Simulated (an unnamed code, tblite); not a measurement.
Species of one formula, C$_{3}$H$_{12}$AlP (singlet), each relaxed with r2SCAN-D4/def2-SVP in the unnamed code.

The xTB rows come from tblite. Correlated methods freeze 13 core orbitals.

Other spin states weren't relaxed.

A: Al(PH3)Me3 (C₃H₁₂AlP)

B: Al(PMe3)H3 (C₃H₁₂AlP)

Problem. Estimate which lies lowest at each level, and how far above it the others are (kcal/mol).

Solution. 
```
                 level     A     B
              GFN1-xTB  20.6   0.0
              GFN2-xTB  45.4   0.0
             HF/STO-3G   0.0  25.9
           HF/def2-SVP   0.0   1.6
          HF/def2-TZVP   1.1   0.0
       PBE-D4/def2-SVP   0.0   1.6
      PBE-D4/def2-TZVP   0.0   1.4
   r2SCAN-D4/def2-TZVP   0.0   1.8
      B97M-V/def2-TZVP   5.0   0.0
      PBE0-D4/def2-SVP   0.0   1.4
     PBE0-D4/def2-TZVP   0.0   0.3
    BHLYP-D4/def2-TZVP   0.0   0.6
CAM-B3LYP-D4/def2-TZVP   0.0   1.4
          MP2/def2-SVP   0.0   3.1
         MP2/def2-TZVP   0.0   2.3
         CCSD/def2-SVP   0.0   3.9
      CCSD(T)/def2-SVP   0.0   3.4
```
Point groups (tolerance 0.1 Å): A C3v, B C3v.

Timing: 26 timed runs behind this (inputs of 17 atoms) took up to 5.5 s of wall time each (median 2.1 s), on 1 to 4 threads of Intel Xeon 6975P-C. The hosts were shared with other jobs. The unnamed code was a development build.
